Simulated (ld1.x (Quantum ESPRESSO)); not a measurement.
# Before and after: TM potential for berkelium

Bk, norm-conserving Troullier–Martins (Kleinman–Bylander form), made with ld1.x (Quantum ESPRESSO) 7.5 (PBEsol, scalar-relativistic). Core [Xe] 4f14 5d10 6s2, reference 5f9 6p6 6d0 7s1 7p0 (charge +1). Waves: 6p (bound): rc 2.55 bohr; 6d (bound, empty): rc 4.15 bohr; 5f (bound): rc 1.55 bohr; 7s (bound): rc 2.55 bohr. Local part: the s channel. Core correction: a·sin(br)/r model core, default radius (core density twice the valence density).

All-electron outer shells of the reference configuration (PBEsol, scalar-relativistic, ld1.x):

```
shell  level (eV)  outermost node (bohr)  outermost maximum (bohr)
   5d     -127.84                   0.39                      0.71
   6s      -61.11                   0.70                      1.21
   6p      -30.36                   0.80                      1.47
   5f      -10.13                   0.39                      0.89
   7s       -9.24                   1.58                      3.16
   6d       -6.56                   0.96                      2.28
   7p       -5.04                   2.04                      4.37
```

Change: all radii but the core radius scaled by about 1.39 (s 3.54, p 3.54, d 5.76, f 2.16 bohr).

Cutoffs: the cutoffs (Ry, on a coarse ladder) from which the occupation-weighted sum of valence levels, in a spherical-Bessel basis at the reference potential, stays within 10 and 1 mRy of its value at 400 Ry; they do not see the model core or the augmentation charge, which bear on the density cutoff. Errors are all-electron minus pseudo energies relative to the spin-unpolarised reference configuration.

Problem. Predict the effect on cutoff, ghosts and configuration errors.

Solution. The potential gets softer (120 Ry and 180 Ry → 80 Ry and 120 Ry); of the 7 tests that both files solve, the error grows in 3 and shrinks in 3 by more than 15 % and 0.3 meV (median size 143.5 → 214.0 meV); neither file shows a bound ghost. A larger radius leaves more room for a smooth pseudo-wave, so fewer plane waves are needed.

```csv
quantity,base,changed
"cutoff, loose",120 Ry,80 Ry
"cutoff, tight",180 Ry,120 Ry
loose cutoff by channel (10 mRy a level),"p 10 Ry, f 100 Ry, s 10 Ry","p 10 Ry, f 70 Ry, s 6 Ry"
bound ghosts,none,none
"error for 5f9 6p6 6d0 7s2 7p0, meV [ΔE -6.55 eV]",+7.4,+4.7
"error for 5f9 6p6 6d0 7s0 7p0, meV [ΔE 12.10 eV]",-16,-21
"error for 5f8 6p6 6d0 7s0 7p0, meV [ΔE 36.72 eV]",-391,-248
"error for 5f9 6p5 6d0 7s2 7p0, meV [ΔE 22.07 eV]",-143,-214
"error for 5f7 6p6 6d0 7s0 7p0, meV [ΔE 76.37 eV]",-1748,-1037
"error for 5f9 6p6 6d0 7s1 7p1, meV [ΔE -3.32 eV]",-140,-175
"error for 5f8 6p6 6d0 7s2 7p0, meV [ΔE 2.81 eV]",-289,-289
```

Of two timed runs behind this, the shorter needed 2.2 s of wall time and the longer 3.1 s, on one thread (processor not recorded).
